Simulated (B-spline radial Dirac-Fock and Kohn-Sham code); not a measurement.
Auger decay of the L2 hole in Ra⁺

System: radium as Ra⁺, [Rn] 7s1.

The computed values come from a B-spline atomic structure program: a relativistic independent-particle model: LDA orbitals of the hole state, radiative multipoles to third order, Auger rates from the Coulomb interaction with a continuum orbital, Dirac-Fock energies. Kinetic energies are configuration averages from the vacuum level; the two-hole energies are estimated from single-hole states.

| transition | kinetic energy (eV) | width (meV) | share (%) |
| --- | --- | --- | --- |
| L2-L3N2 | 1908.3 | 235 | 6.0 |
| L2-L3N3 | 2093.6 | 55.6 | 1.4 |
| L2-L3N4 | 2335.8 | 274 | 7.0 |
| L2-L3N5 | 2371.6 | 69.9 | 1.8 |
| L2-M1M2 | 9075.2 | 129 | 3.3 |
| L2-M2M2 | 9394.1 | 126 | 3.2 |
| L2-M2M3 | 10106.4 | 329 | 8.5 |
| L2-M2M4 | 10648.2 | 154 | 4.0 |
| L2-M2M5 | 10781.5 | 233 | 6.0 |
| L2-M3M4 | 11342.9 | 188 | 4.8 |
| L2-M4M4 | 11874.2 | 140 | 3.6 |
| L2-M4M5 | 12016.7 | 575 | 14.8 |
| L2-M2N3 | 13051.6 | 80.9 | 2.1 |
| L2-M3N2 | 13567.5 | 55.0 | 1.4 |
| L2-M4N5 | 14568.0 | 123 | 3.2 |
| L2-M5N4 | 14676.6 | 90.7 | 2.3 |

The listed channels hold 73 % of the non-radiative rate. Summed by principal shells, of 3.89 eV in all: LMM 50.3 %, LMN 21.2 %, LLN 17.7 %, LMO 3.8 %, LLO 3.2 %, LNN 2.1 %.
